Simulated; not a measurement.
`C[AsH]OP`, 10 atoms. The species carries charge 0 and has multiplicity 1. Correlated methods include outer-core shells of As, which these sets cover unevenly. Scalar relativity is left out up to krypton. All runs use 4 threads of a server CPU on a shared host. Correlated methods freeze the cores.

(1) Give the basis size and wall time and peak host memory of each of these runs. RKS PBE0-D4/def2-SVP energy; RHF-MP2/def2-QZVPP energy; RHF-CCSD(T)/def2-SVP energy; RKS ωB97M-V/def2-QZVPP energy; RKS PBE0-D4/def2-TZVP frequencies; direct RPA on PBE orbitals/def2-TZVPP energy; RKS ωB97M-V/def2-SVP energy; RHF-CCSD(T)/def2-TZVPP energy; RKS PBE0-D4/def2-QZVPP energy; RKS r2SCAN-D4/def2-TZVPP energy and forces; RKS B97M-V/def2-TZVPP energy; RKS PBE0-D4/def2-TZVP relaxation (27 steps). (Best estimate.)

## Answers

(1) The program gave: Other jobs shared the machine, so times are rough.

| level | job | functions | wall time | peak host memory (GiB) |
| --- | --- | --- | --- | --- |
| RKS PBE0-D4/def2-SVP | energy | 108 | 1.2 s | 0.23 |
| direct RPA on PBE orbitals/def2-TZVPP | energy | 236 | 4.6 s | 0.51 |
| RKS r2SCAN-D4/def2-TZVPP | energy and forces | 236 | 4.9 s | 0.33 |
| RKS ωB97M-V/def2-SVP | energy | 108 | 5 s | 0.35 |
| RHF-CCSD(T)/def2-SVP | energy | 108 | 6 s | 0.49 |
| RKS PBE0-D4/def2-QZVPP | energy | 453 | 9 s | 1.7 |
| RKS B97M-V/def2-TZVPP | energy | 236 | 11 s | 0.39 |
| RKS ωB97M-V/def2-QZVPP | energy | 453 | 19 s | 2 |
| RHF-MP2/def2-QZVPP | energy | 453 | 22 s | 2.5 |
| RKS PBE0-D4/def2-TZVP | relaxation (27 steps) | 183 | 100 s | 0.51 |
| RKS PBE0-D4/def2-TZVP | frequencies | 183 | 2.3 min | 0.5 |
| RHF-CCSD(T)/def2-TZVPP | energy | 236 | 2.7 min | 4.3 |
